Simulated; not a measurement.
C2H9BSSi. The species carries charge 0 and has multiplicity 1. The bonds changed during the relaxation, so this is another structure than the one it started from. Geometry: relaxed with PBE0-D4/def2-TZVP. It is one conformer, not always the lowest.

```xyz
14

B     1.632   -0.592    0.721
Si    0.173    0.648    1.382
C    -0.420    0.735   -0.464
C    -1.437   -0.335   -0.810
S     1.266    0.300   -1.032
H     1.232   -1.726    0.626
H     2.792   -0.467    0.996
H    -0.945    0.180    2.253
H     0.526    2.027    1.831
H    -0.695    1.701   -0.889
H    -2.406   -0.061   -0.384
H    -1.154   -1.304   -0.391
H    -1.567   -0.449   -1.890
H     1.003   -0.657   -1.949
```

(1) What is the dipole moment at ωB97M-V/def2-TZVPP? (Estimate.)

(2) And with PBE, r2SCAN, B3LYP? (An estimate is asked.)

(3) Give the Mulliken charges with ωB97M-V, r2SCAN, B3LYP in def2-TZVPP. (Best estimate.)

Answers

(1) The program gave: 3.39 D, with components (-1.88, 0.35, -2.80) D in this frame, pointing from negative to positive charge.

(2) Computed: PBE 3.40 D, r2SCAN 3.44 D, B3LYP 3.36 D.

(3) The calculation gave: 
```tsv
atom	ωB97M-V	r2SCAN	B3LYP
B1	-0.42	-0.24	-0.24
Si2	0.11	0.19	0.16
C3	-0.18	-0.01	-0.07
C4	-0.34	-0.19	-0.30
S5	0.10	0.08	0.05
H6	0.09	0.01	0.03
H7	0.10	0.01	0.04
H8	-0.04	-0.09	-0.09
H9	-0.04	-0.09	-0.09
H10	0.13	0.06	0.10
H11	0.12	0.06	0.10
H12	0.14	0.08	0.11
H13	0.11	0.05	0.09
H14	0.12	0.09	0.11
```

B3LYP here is the variant with VWN-RPA as its local correlation; programs differ in this.

Wall-clock times of runs on this molecule (14 atoms): PBE0-D4/def2-TZVPP single point, 4.5 s; wB97M-V/def2-TZVPP single point, 16 s; PBE0-D4/def2-TZVP relaxation, 37 s. They ran on 4 threads of Arm Neoverse V2. The hosts were shared, so the times are rough. The program was a development build.
